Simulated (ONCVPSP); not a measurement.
## Transferability test, ONCV potential for Am

```
Element                 : Am
Generator               : ONCVPSP 4.0.1
Type                    : optimised norm-conserving Vanderbilt (ONCV)
Functional              : PBE
Relativity              : scalar-relativistic
Frozen core             : [Xe] 4f14 5d10
Valence charge          : 17
Reference configuration : 5f7 6s2 6p6 7s2
Partial waves           : 6s+7s: rc 2.65 bohr, ncon 3, nbas 6, qcut 6 1/bohr, 2 projectors; 6p: rc 1.85 bohr, ncon 3, nbas 7, qcut 5 1/bohr, 2 projectors, debl 3.4 Ha; d scattering state at 0.26 Ha: rc 2.15 bohr, ncon 4, nbas 8, qcut 5.2 1/bohr, 1 projector; 5f: rc 1.20 bohr, ncon 4, nbas 7, qcut 10.2 1/bohr, 2 projectors, debl 1.5 Ha
Local potential         : polynomial inside 0.95 bohr (lpopt 3, dvloc0 0 Ha)
Core correction         : Teter function, fcfact 6.1, rcfact 1.5
```

In the d channel the program set the typed energies aside and used 0.050 Ha.

Energies are relative to the spin-unpolarised reference configuration 5f7 6s2 6p6 7s2; without spin polarisation the order of configurations can differ from experiment. Not all tests gave a result: 1 of 4 tests not solved or not reliable.

```csv
valence configuration,charge,ΔE all-electron (eV),error AE − PS (meV)
5f7 6s2 6p6 7s1,+1,6.393,-5.0
5f7 6s2 6p6 7s0,+2,18.268,-15
5f7 6s2 6p6 6d1 7s1,0,2.718,-11
```

Levels in the configuration 5f7 6s2 6p6 7s0:

```csv
level,all-electron (eV),pseudo (eV)
5f,-16.054,-16.068
6s,-64.493,-64.475
6p,-36.476,-36.460
```

Note: ghosts flagged at negative energy: s at -237.6 eV, p at -33.8 eV, d at -35.5 eV; GHOST(+) flags only above 600 eV. A true bound ghost makes a file unfit for plane-wave use.

The ONCVPSP run behind this took 4.5 s (wall time) on one thread (processor not recorded).
